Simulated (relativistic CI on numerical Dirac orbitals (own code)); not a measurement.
## Pa LXXIII: q coefficients and field-shift factors

Calculated at this level of theory: Dirac-Coulomb-Breit CI, orbitals from a KLI potential per configuration, derivatives by finite differences, unscaled Slater integrals, QED left out (own radial code, finite nucleus).

Configurations in the expansion (outside the closed core [Ne]): 3s²3p⁶3d, 3s²3p⁵3d², 3s3p⁶3d², 3s²3p⁶4s, 3s²3p⁶4p, 3p⁶3d³, 3p⁵3d⁴. Double excitations out of closed p, d and f shells are left out; levels of such configurations are missing from the list, as are those of other unlisted configurations, and high levels can miss mixing partners.

With x = (α/α₀)² − 1 an excitation energy changes as ω = ω₀ + qx; K = 2q/ω₀ is the relative enhancement. Terms are leading LS components, so labels can repeat. The field-shift factor is F = δν/δ⟨r²⟩ for the transition from the lowest level.

Lowest level 3s²3p⁶3d ²D3/2.

| Level | ω₀ (cm⁻¹) | q (cm⁻¹) | K | F (GHz/fm²) |
| --- | --- | --- | --- | --- |
| 3s²3p⁶3d ²D5/2 | 1629822 | 1.682e+06 | 2.06 | 109 |
| 3s²3p⁵3d² ⁴D°3/2 | 2704133 | 258000 | 0.191 | 95.4 |
| 3s²3p⁵3d² ⁴D°1/2 | 2748320 | 289600 | 0.211 | 97.6 |
| 3s²3p⁵3d² ⁴F°5/2 | 2778975 | 256000 | 0.184 | 96.5 |
| 3s²3p⁵3d² ²G°7/2 | 2792994 | 236800 | 0.17 | 95.6 |
| 3s²3p⁵3d² ²P°3/2 | 3058610 | 287900 | 0.188 | 100 |
| 3s²3p⁵3d² ⁴D°5/2 | 4266722 | 1.928e+06 | 0.904 | 204 |
| 3s²3p⁵3d² ⁴G°9/2 | 4304933 | 1.907e+06 | 0.886 | 204 |
| 3s²3p⁵3d² ⁴F°7/2 | 4347506 | 1.924e+06 | 0.885 | 205 |
| 3s²3p⁵3d² ⁴D°3/2 | 4394888 | 1.939e+06 | 0.882 | 204 |
| 3s²3p⁵3d² ⁴P°5/2 | 4410513 | 1.928e+06 | 0.874 | 205 |
| 3s²3p⁵3d² ²H°11/2 | 4417602 | 1.894e+06 | 0.857 | 205 |
| 3s²3p⁵3d² ²G°7/2 | 4437121 | 1.914e+06 | 0.863 | 205 |
| 3s²3p⁵3d² ²S°1/2 | 4515024 | 1.937e+06 | 0.858 | 205 |
| 3s²3p⁵3d² ²F°7/2 | 4558339 | 1.927e+06 | 0.845 | 208 |
| 3s²3p⁵3d² ⁴D°5/2 | 4577761 | 1.936e+06 | 0.846 | 208 |
| 3s²3p⁵3d² ²G°9/2 | 4607178 | 1.916e+06 | 0.832 | 208 |
| 3s²3p⁵3d² ⁴S°3/2 | 4619678 | 1.95e+06 | 0.844 | 209 |
| 3s²3p⁵3d² ²D°3/2 | 4816268 | 1.97e+06 | 0.818 | 189 |
| 3s²3p⁵3d² ²F°5/2 | 4880793 | 1.938e+06 | 0.794 | 207 |
| 3s²3p⁵3d² ²P°1/2 | 4940839 | 1.938e+06 | 0.784 | 199 |
| 3s²3p⁵3d² ⁴G°11/2 | 5925843 | 3.57e+06 | 1.21 | 313 |
| 3s²3p⁵3d² ²D°5/2 | 6018445 | 3.598e+06 | 1.2 | 314 |

At this charge energies of transitions that change n are usually good to better than 1 %, and those within a shell (Δn = 0) to a few per cent.
